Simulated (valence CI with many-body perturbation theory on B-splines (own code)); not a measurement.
# Hyperfine factors and g values of Es17+

Calculated by configuration interaction combined with many-body perturbation theory (CI+MBPT): four valence electrons over a frozen Dirac-Fock core [Xe] 4f14 5d10, a basis of 8 s, 8 p, 9 d, 9 f, 6 g, 3 h, 2 i functions for each j, with the one-electron correlation potential Σ1 (screened to all orders), the two-electron term Σ2, the three-electron term Σ3, Breit, model QED; selected single and double excitations, second order for the rest, scaled by the run's own slope (own B-spline code, finite nucleus).

No measured levels were compared; by estimate terms of the open shell hold to a few per cent of their energy, and close levels can change places; configurations with another count of f electrons can be misplaced by thousands of cm⁻¹. Core correlation moves these levels by up to 20000 cm⁻¹, and in measured spectra 5 to 20 % of such shifts remained as error; rates that hang on mixing are uncertain with them.

A/g_I is the dipole constant over the nuclear g factor μ/I (μ in nuclear magnetons, uniformly magnetised nucleus), B/Q the quadrupole constant per barn. Both hold the static response of the core; the bare values leave it out. Large factors of s and p1/2 electrons are usually good to 5 to 10 %; those of open d and f shells near neutrality can be off by tens of per cent, and small factors of p3/2, d and f electrons come from cancelling terms and can be off by a factor of two or in sign, in half-filled shells by more. B is blank for J = 1/2, where it vanishes, and for nearly pure S terms. Energies count from the lowest level. Levels with J = 0 are left out.

Levels are named by their leading jj configuration (3d3/2^4 stands for four electrons in 3d with j = 3/2), which in mixed levels can hold well under half, so a name can repeat and another be missing. Letters in brackets count levels of one name in rising energy.

```
                     Level  E (cm⁻¹)      g  A/g_I (MHz)  A/g_I bare  B/Q (MHz/b)  B/Q bare
        (5f5/2^2 6s^2) J=4       0.0  0.836         1860        2030         3070      2320
        (5f5/2^2 6s^2) J=2      7859  0.758         -937        -932        -1570     -1080
    (5f5/2 5f7/2 6s^2) J=5     21112  1.032         1390        1720         3740      2630
    (5f5/2 6s^2 6p1/2) J=3     22863  0.870        29000       27700         1050       496
    (5f5/2 5f7/2 6s^2) J=4     25232  1.066         3100        3390          563       361
    (5f5/2 5f7/2 6s^2) J=3     27502  1.043         6620        6680         -109     -52.7
    (5f5/2 6s^2 6p1/2) J=2     34367  0.847       -24700      -23100          871       370
    (5f5/2 5f7/2 6s^2) J=6     36400  1.131         1220        1770         5170      3540
    (5f5/2 5f7/2 6s^2) J=2     43645  1.172        -1620        -856        -1720     -1430
        (5f7/2^2 6s^2) J=4     49780  1.156         3600        3920          244       232
    (5f5/2 5f7/2 6s^2) J=1     49950  1.500          498        1060         1250       884
    (5f7/2 6s^2 6p1/2) J=3     51864  1.187       -22900      -21100         1430       396
        (5f7/2^2 6s^2) J=6     55961  1.033         1380        1540         7270      5230
    (5f7/2 6s^2 6p1/2) J=4     58303  1.075        21700       20800         -329     -1240
        (5f7/2^2 6s^2) J=2     68348  1.255          628        1440        -2700     -1880
          (5f5/2^3 6s) J=4    200430  0.643       -53800      -51000          762       728
          (5f5/2^3 6s) J=5    208350  0.927        30500       28800          539       439
(5f5/2^2 6s 6p1/2) J=4 [a]    215050  0.708       -29300      -27500         3340      2410
          (5f5/2^3 6s) J=1    217250  0.297      -146000     -138000         -183      -212
      (5f5/2^3 6s) J=2 [a]    218310  1.075        75100       71100         -790      -664
(5f5/2^2 5f7/2 6s) J=6 [a]    221730  1.072        31200       29900         1180       770
      (5f5/2^3 6s) J=2 [b]    222630  0.627       -39700      -37600         2540      2120
(5f5/2^2 5f7/2 6s) J=5 [a]    228700  1.015        10800       10700         -265      -270
          (5f5/2^3 6s) J=3    230510  1.008        61300       57900          405       214
    (5f5/2^2 6s 6p1/2) J=5    230610  0.963        51400       48700        -1710     -2220
(5f5/2^2 5f7/2 6s) J=2 [a]    231050  1.396        66100       63400         -481      -427
(5f5/2^2 5f7/2 6s) J=3 [a]    231970  1.165        38100       36500        -1700     -1470
(5f5/2^2 5f7/2 6s) J=4 [a]    232520  1.027       -11700      -10400        -1460     -1240
    (5f5/2 5f7/2^2 6s) J=7    232710  1.154        33700       32500         2070      1300
(5f5/2^2 5f7/2 6s) J=2 [b]    234930  0.606       -38300      -36700         -660      -230
    (5f5/2^2 6s 6p1/2) J=3    238210  0.670       -91300      -86000        -2180     -2460
(5f5/2^2 5f7/2 6s) J=5 [b]    238290  1.045        30500       29100         -644      -587
(5f5/2^2 6s 6p1/2) J=4 [b]    240310  1.063        31200       29700         3300      2570
(5f5/2^2 5f7/2 6s) J=1 [a]    241900  0.728      -126000     -119000         -781      -539
(5f5/2^2 6s 6p1/2) J=4 [c]    242060  1.090        31600       30300         2880      2430
    (5f5/2 5f7/2^2 6s) J=8    242160  1.206        36900       35600         3070      1920
(5f5/2^2 5f7/2 6s) J=2 [c]    242710  1.169        42500       40600          685       714
```

Run time: the calculation behind this needed 9.9 min (wall time) on one thread of Intel Xeon at 2.3 GHz. The host was shared with other jobs.
